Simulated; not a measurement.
Species: the ytterbium ion Yb2+. Configuration: [Xe] 4f12 6p2 (not the ground configuration).

All-electron calculation, scalar-relativistic Kohn-Sham, LDA (Slater exchange, Perdew-Zunger correlation), spin-polarised, spherical densities, finite nucleus; open shells are filled with parallel spins first (spin-orbit coupling, left out, can overturn this in heavy ions); Fermi nuclear charge, rms radius 5.3108 fm. Program: a radial shooting solver on a logarithmic mesh with Libxc functionals.

Energy parts (eV):
| part | energy |
|---|---|
| total | -382257.74 |
| kinetic | 416374.31 |
| electron-nucleus | -938591.89 |
| Hartree | 147649.73 |
| exchange-correlation | -7689.90 |

Orbitals (lengths in bohr, moments of r in powers of bohr):
orbital  occ.  eigenvalue (eV)   <1/r>       <r^4>      <r>
1s up       1        -61211.03   80.55   7.575e-07  0.01968
1s down     1        -61211.00   80.55   7.575e-07  0.01968
2s up       1        -10404.95   18.78   0.0001164  0.08340
2s down     1        -10404.88   18.78   0.0001164  0.08340
2p up       3        -9180.428   17.25  0.00008930  0.07417
2p down     3        -9180.370   17.25  0.00008929  0.07417
3s up       1        -2376.824   6.936    0.004363   0.2170
3s down     1        -2375.805   6.937    0.004359   0.2170
3p up       3        -2007.565   6.460    0.004627   0.2164
3p down     3        -2006.547   6.461    0.004622   0.2164
3d up       5        -1556.326   6.120    0.003606   0.1962
3d down     5        -1555.529   6.121    0.003600   0.1962
4s up       1        -499.5236   2.942      0.1046   0.4873
4s down     1        -497.5870   2.941      0.1047   0.4874
4p up       3        -377.8992   2.687      0.1384   0.5170
4p down     3        -376.0049   2.686      0.1386   0.5171
4d up       5        -217.5927   2.382      0.2099   0.5566
4d down     5        -215.7494   2.380      0.2108   0.5569
4f up       7         -41.0813   1.846      0.9640   0.6968
4f down     5         -39.3800   1.838       1.002   0.7019
5s up       1         -87.1691   1.145       3.399    1.164
5s down     1         -86.2421   1.140       3.428    1.167
5p up       3         -57.3577  0.9686       6.517    1.352
5p down     3         -56.5912  0.9658       6.494    1.353
5d up       0         -23.2883  0.6547       33.75    1.962
5d down     0         -22.4034  0.6652       30.79    1.925
6s up       0         -21.6597  0.4423       120.9    2.875
6s down     0         -20.0343  0.4502       119.6    2.848
6p up       2         -15.5236  0.3660       251.9    3.456
6p down     0         -13.7765  0.3627       280.2    3.512

The highest occupied level is 6p up at -15.524 eV. The configuration is held as typed, so some empty levels lie below it. The spin density at the nucleus is -0.806 e/bohr^3 (1s -0.203, 2s -0.788, 3s -7.061, 4s 2.051, 5s 5.195).

The run behind this needed 0.26 s of wall time on one thread (processor not recorded).
